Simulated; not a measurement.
The darmstadtium ion Ds8+ is in [Rn] 5f14 6d2. Method: scalar-relativistic Kohn-Sham, PBEsol, spin-polarised, spherical densities, finite nucleus; Fermi nuclear charge, rms radius of each element as measured or else 0.836 A^(1/3) + 0.57 fm; computed with a radial shooting solver on a logarithmic mesh with Libxc functionals. Open shells are filled with parallel spins first. One electron is removed from 5f, 6s, 6p, 6d in turn, with full relaxation. Which removal costs least, and what does each cost?

Answer. 6d 112.18 eV; 6p 167.50 eV; 5f 178.86 eV; 6s 237.78 eV. The 6d electron leaves first.

Cost: 5 timed runs behind this took 0.36 to 0.4 s of wall time each (median 0.38 s), on one thread (processor not recorded).
